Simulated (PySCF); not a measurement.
Job file and geometry (Å, from GFN2-xTB) of an NMR shielding run on SMILES C=CC[Se][SiH2]C#CC, C6H10SeSi, PySCF 2.14.0, density-fitted response routines, GIAO PBE0/pcSseg-1 NMR shielding, non-relativistic, gas phase; density fitting, a coarse starting grid and PySCF grid level 2 are the driver's defaults:

```
$ OMP_NUM_THREADS=1 python probes_run.py task.json out

{"job": {"kind": "nmr", "xc": "PBE0", "basis": "pcSseg-1"}, "charge": 0, "multiplicity": 1}
C     -3.381408     0.297634    -0.742769
C     -2.870374    -0.328449     0.302931
C     -1.423643    -0.380488     0.611645
Se    -0.721482    -2.231231     0.334334
Si     1.412161    -1.802024     1.070836
C      2.048609    -0.307407     0.201993
C      2.403275     0.681400    -0.391216
C      2.854915     1.864124    -1.085083
H     -4.440473     0.311926    -0.934672
H     -2.758577     0.827670    -1.445004
H     -3.512197    -0.865806     0.989884
H     -1.228299    -0.147466     1.660117
H     -0.838241     0.272958    -0.036473
H      2.174508    -2.998998     0.735854
H      1.356659    -1.513373     2.507084
H      3.376889     1.581445    -1.998935
H      2.003845     2.494289    -1.343367
H      3.535074     2.430119    -0.448815
```

Problem. What does the program print?

Solution. 
```
coarse grid: 69544 points
cycle   1  E = -2924.5946816516  dE = -2.485e-01  |g| = 7.777e-01  |ddm| = 4.208e+00
cycle   2  E = -2924.5949505568  dE = -2.689e-04  |g| = 5.680e-01  |ddm| = 1.070e+00
cycle   3  E = -2924.6484403026  dE = -5.349e-02  |g| = 1.923e-01  |ddm| = 6.764e-01
cycle   4  E = -2924.6556111924  dE = -7.171e-03  |g| = 9.540e-02  |ddm| = 2.124e-01
cycle   5  E = -2924.6578443097  dE = -2.233e-03  |g| = 1.830e-02  |ddm| = 8.404e-02
cycle   6  E = -2924.6579381647  dE = -9.386e-05  |g| = 4.765e-03  |ddm| = 2.330e-02
cycle   7  E = -2924.6579437527  dE = -5.588e-06  |g| = 1.193e-03  |ddm| = 5.086e-03
final grid: 145968 points
cycle   8  E = -2924.6579916575  dE =  1.520e-07  |g| = 1.488e-03  |ddm| = 3.450e-03
cycle   9  E = -2924.6579910897  dE =  5.678e-07  |g| = 2.119e-03  |ddm| = 2.877e-03
cycle  10  E = -2924.6579921315  dE = -1.042e-06  |g| = 3.088e-04  |ddm| = 1.737e-03
cycle  11  E = -2924.6579921558  dE = -2.430e-08  |g| = 5.174e-05  |ddm| = 2.834e-04
cycle  12  E = -2924.6579921564  dE = -6.439e-10  |g| = 1.331e-05  |ddm| = 4.800e-05
converged SCF energy = -2924.6579921564

GIAO shielding tensors (ppm)
atom      isotropic    diamagn.    paramagn.     s11        s22        s33       span
  0 C       61.915     254.623    -192.707    -50.824     79.292    157.279    208.103
  1 C       42.922     255.785    -212.863    -79.564     50.075    158.257    237.821
  2 C      150.193     251.700    -101.507    123.308    156.462    170.809     47.500
  3 Se    1893.189    3003.737   -1110.548   1561.739   1706.241   2411.587    849.848
  4 Si     406.297     881.382    -475.085    362.486    408.585    447.820     85.334
  5 C      105.769     260.605    -154.836     16.825     30.088    270.395    253.570
  6 C       70.465     273.656    -203.191    -27.453    -17.775    256.622    284.075
  7 C      180.871     250.974     -70.103    172.284    172.817    197.511     25.228
  8 H       26.273      27.266      -0.992     23.368     25.086     30.367      6.999
  9 H       26.039      33.598      -7.559     22.456     25.010     30.650      8.194
 10 H       25.365      29.754      -4.389     22.660     24.158     29.276      6.616
 11 H       28.356      33.770      -5.414     22.951     27.228     34.889     11.938
 12 H       28.202      36.852      -8.650     21.633     28.827     34.144     12.511
 13 H       26.721      28.085      -1.364     22.442     24.604     33.116     10.674
 14 H       26.509      29.397      -2.888     21.587     25.267     32.672     11.085
 15 H       29.556      26.173       3.382     24.562     27.627     36.478     11.916
 16 H       29.556      32.728      -3.172     24.131     28.712     35.824     11.693
 17 H       29.536      25.488       4.048     24.440     27.619     36.549     12.109
```

Relativistic effects, spin–orbit coupling among them, are left out; they matter for Se and for the light atoms bonded to it.

Size and cost of the density-fitted run: 217 basis functions, 100 s wall time on 1 thread of an Arm Neoverse N1, shared host; peak memory 0.93 GiB.
